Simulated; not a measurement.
H$_{4}$Al$_{2}$F$_{2}$O$_{4}$, singlet, geometry from GFN2-xTB (such geometries of metal compounds can be far from the true shape); CAM-B3LYP/STO-3G.

The input:
Input:
```yaml
crystal:
  periodic: [false, false, false]
  atoms:
    - {symbol: Al, position_ang: [1.35802016, 0.01634405, -0.02034823]}
    - {symbol: Al, position_ang: [-1.35802016, -0.01634405, 0.02034823]}
    - {symbol: F, position_ang: [-0.01434739, 1.19837546, 0.00502590]}
    - {symbol: O, position_ang: [2.07830970, 0.01884421, 1.43971609]}
    - {symbol: H, position_ang: [2.36678436, 0.01854016, 2.33571943]}
    - {symbol: O, position_ang: [2.09992097, 0.03132440, -1.47436273]}
    - {symbol: H, position_ang: [2.17978210, 0.03621964, -2.41360397]}
    - {symbol: F, position_ang: [0.01434739, -1.19837546, -0.00502590]}
    - {symbol: O, position_ang: [-2.09992097, -0.03132440, 1.47436273]}
    - {symbol: H, position_ang: [-2.17978210, -0.03621964, 2.41360397]}
    - {symbol: O, position_ang: [-2.07830970, -0.01884421, -1.43971609]}
    - {symbol: H, position_ang: [-2.36678436, -0.01854016, -2.33571943]}
basis:
  gaussian:
    orbitals: STO-3G
hamiltonian:
  xc: cam_b3lyp
```

Question: What does the program print? Leave out banner, timings and long lists.

Answer: 
```
Functional definition: CAM-B3LYP
687 factors; integrals over basis functions are off by at most 7.3e-5 eV
258 factors; integrals over basis functions are off by at most 1.1e-6 eV
mean field evaluation 1: about -26520.9297 eV, gradient 4.7e1 eV
mean field evaluation 2: about -26525.5112 eV, gradient 2.9e1 eV
mean field evaluation 4: about -26527.7961 eV, gradient 6.0e-1 eV
mean field evaluation 8: about -26527.7576 eV, gradient 6.1e-3 eV
mean field -26527.75757507 eV, -974.8771097240 hartree, gradient 2.8e-5 eV, S^2 0.000000; 0 other end points of the search recorded, 0 dependent functions left out
reference -26527.75769804 eV, -974.8771142429 hartree; 40, 40 occupied and 12, 12 virtual orbitals, 687 factors
Total energy: -26527.75769804 eV, -974.8771142429 hartree
```
